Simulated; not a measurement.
Species: Cm. Configuration: [Rn] 5f7 6d1 7s2.

Method: Dirac Kohn-Sham, Slater X-alpha with alpha = 0.667, spin-unpolarised, spherical densities, point nucleus; open shells fill j = l - 1/2 first; computed with a radial shooting solver on a logarithmic mesh with Libxc functionals.

Energy parts (eV):
| part | energy |
|---|---|
| total | -852832.98 |
| kinetic | 1073961.72 |
| electron-nucleus | -2229202.73 |
| Hartree | 315819.17 |
| exchange | -13411.14 |

Orbitals (lengths in bohr, moments of r in powers of bohr; r(max) is where P^2 peaks):
orbital  occ.  eigenvalue (eV)    r(max)   <1/r>
1s1/2       2        -128545.7  0.007491   133.3
2s1/2       2        -24403.18   0.04541   33.99
2p1/2       2        -23559.54   0.03201   33.84
2p3/2       4        -18819.91   0.04149   23.94
3s1/2       2        -6243.819    0.1285   12.29
3p1/2       2        -5861.137    0.1187   12.17
3p3/2       4        -4756.859    0.1374   9.542
3d3/2       4        -4162.403    0.1052   9.449
3d5/2       6        -3944.047    0.1102   8.944
4s1/2       2        -1630.125    0.2854   5.270
4p1/2       2        -1455.908    0.2809   5.153
4p3/2       4        -1161.573    0.3169   4.247
4d3/2       4        -887.8051    0.3039   4.074
4d5/2       6        -834.5424    0.3140   3.896
4f5/2       6        -473.7015    0.2640   3.646
4f7/2       8        -459.3196    0.2684   3.580
5s1/2       2        -370.2792    0.5857   2.373
5p1/2       2        -300.3902    0.6001   2.259
5p3/2       4        -226.6494    0.6733   1.916
5d3/2       4        -124.9215    0.7193   1.696
5d5/2       6        -113.9414    0.7428   1.626
5f5/2       6          -5.7887    0.9136   1.096
5f7/2       1          -4.4146    0.9322   1.062
6s1/2       2         -54.3069     1.234  0.9963
6p1/2       2         -33.6972     1.340  0.8819
6p3/2       4         -21.8499     1.547  0.7317
6d3/2       1          -1.4678     2.215  0.4175
6d5/2       0          -0.9448     2.378  0.3780
7s1/2       2          -3.7736     3.263  0.3227

The highest occupied level is 6d3/2 at -1.468 eV. For comparison, the ionisation energy in NIST's Atomic Spectra Database is 5.992 eV (measured). In exact Kohn-Sham theory the highest level is minus the ionisation energy, but local and semilocal functionals leave it too shallow, through self-interaction and a potential that decays too fast; potentials with the right tail come closer.

Beside tabulated values, note that spin-unpolarised runs miss the spin-polarisation part of the exchange energy of open shells.

Run time: the run behind this took 0.18 s of wall time on one thread (processor not recorded).
